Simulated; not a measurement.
`CCB(Cl)Cl` + H₂ → `ClBCl` + ethane  (hydrogenolysis of a B–C bond)

Calculated with an electronic-structure code (gas phase, PBE0-D4/def2-TZVP geometries, no zero-point term in ΔE). CCSD(T)/CBS is frozen-core, at the limit of the def2 triple- and quadruple-zeta sets. DFT in def2-TZVPP. B3LYP here is the variant with VWN-RPA as its local correlation; programs differ in this. One conformer a species, not always the lowest.

```tsv
level	ΔE (kJ/mol)	difference from CCSD(T)/CBS
LDA (SPW92)	-2.2	8.9
B3LYP-D4	-15.1	-4.0
BHLYP-D4	-18.8	-7.7
CAM-B3LYP-D4	-16.9	-5.8
PBE	-17.2	-6.1
B3LYP	-28.2	-17.1
LC-ωPBE	-17.7	-6.6
MP2/def2-TZVPP	-7.8	3.3
CCSD/def2-QZVPP	-17.8	-6.7
HF/CBS(def2)	-40.9	-29.8
CCSD(T)/CBS	-11.1	0
```

Task: What do rigid-rotor, harmonic-oscillator terms from PBE0-D4/def2-TZVP frequencies (298.15 K, 1 bar) make of the CCSD(T)/CBS value? (Estimate.)

Result: the program gave: ΔZPE = +20.0 kJ/mol, ΔH = +4.0 kJ/mol, ΔS = 20 J/(mol·K), ΔG = -1.9 kJ/mol. Modes under 50 cm⁻¹ make the entropy rough.

Largest T1 diagnostic among the species: 0.012.

In def2-TZVPP, CCSD(T) changes the Hartree–Fock value by +26.3 kJ/mol (the triples alone add +5.0 kJ/mol) and MP2 changes it by +32.8 kJ/mol. The D4 term adds +13.1 kJ/mol with B3LYP and +7.3 kJ/mol with PBE0; it sums over pairs of atoms, weighted by their polarisabilities, and B3LYP, whose exchange is more repulsive, gets the larger term.

CCSD(T)/CBS has its own doubt, a few kJ/mol and more with outer-core shells, so smaller differences from it don't rank the levels.

Wall-clock times of runs on species here (2 to 10 atoms): PBE0-D4/def2-TZVPP single point (4 runs), 0.05 to 3.2 s each; B3LYP-D4/def2-TZVPP single point (4 runs), 0.1 to 4.8 s each; CCSD(T)/def2-TZVPP single point (4 runs), 0.1 s to 2.3 min each; PBE0-D4/def2-TZVP vibrational analysis (4 runs), 0.15 s to 2.4 min each. They ran on 2 to 4 threads of AMD EPYC 7R13 or Arm Neoverse V1 (where recorded). Some hosts were shared, so the times are rough. The program was a development build.
